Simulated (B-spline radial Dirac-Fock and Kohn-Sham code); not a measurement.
Am: non-radiative channels of the 2s vacancy

System: atomic americium in the configuration [Rn] 5f9 (an excited configuration).

Input of the calculation (task.json; shells as n, l, electrons):

```json
{"items": [{
  "Z": 95,
  "q": 0,
  "cfg": [[1, 0, 2], [2, 0, 2], [2, 1, 6], [3, 0, 2], [3, 1, 6], [3, 2, 10], [4, 0, 2], [4, 1, 6], [4, 2, 10], [4, 3, 14], [5, 0, 2], [5, 1, 6], [5, 2, 10], [5, 3, 9], [6, 0, 2], [6, 1, 6]],
  "A": 243,
  "rrms": 5.9048,
  "do": ["binding", "quiet", "decay"],
  "holes": ["K", "L1", "L2", "L3", "M1", "M2", "M3", "M4", "M5", "N1", "N2", "N3", "N4", "N5", "N6", "N7"]
}]}
```

Launch: `python xray_run.py task.json out`

Model: a relativistic independent-particle model: LDA orbitals of the hole state, radiative multipoles to third order, Auger rates from the Coulomb interaction with a continuum orbital, Dirac-Fock energies. Program: a radial B-spline solver. Kinetic energies are configuration averages from the vacuum level; the two-hole energies are estimated from single-hole states.

```tsv
transition	kinetic energy (eV)	width (meV)	share (%)
L1-L2N6	373.6	201	1.5
L1-L2N7	387.6	270	2.0
L1-L3M3	492.1	438	3.2
L1-L3M4	1079.2	3420	24.7
L1-L3M5	1296.3	4130	29.9
L1-L3N1	3637.5	252	1.8
L1-L3N4	4380.6	537	3.9
L1-L3N5	4434.5	629	4.6
L1-L3N6	4813.9	343	2.5
L1-L3N7	4828.0	409	3.0
L1-L3O5	5184.7	119	0.9
L1-M1M2	11858.3	177	1.3
L1-M1M3	12906.6	249	1.8
L1-M1M4	13497.4	181	1.3
L1-M1M5	13704.4	213	1.5
L1-M4M5	15734.3	286	2.1
```

Coster-Kronig rates are the weakest part of this model and often come out 1.5 to 2.5 times too large. The listed channels hold 86 % of the non-radiative rate. Summed by principal shells, of 13.8 eV in all: LLM 57.8 %, LLN 20.7 %, LMM 10.2 %, LLO 4.6 %, LMN 4.5 %, LMO 0.9 %.
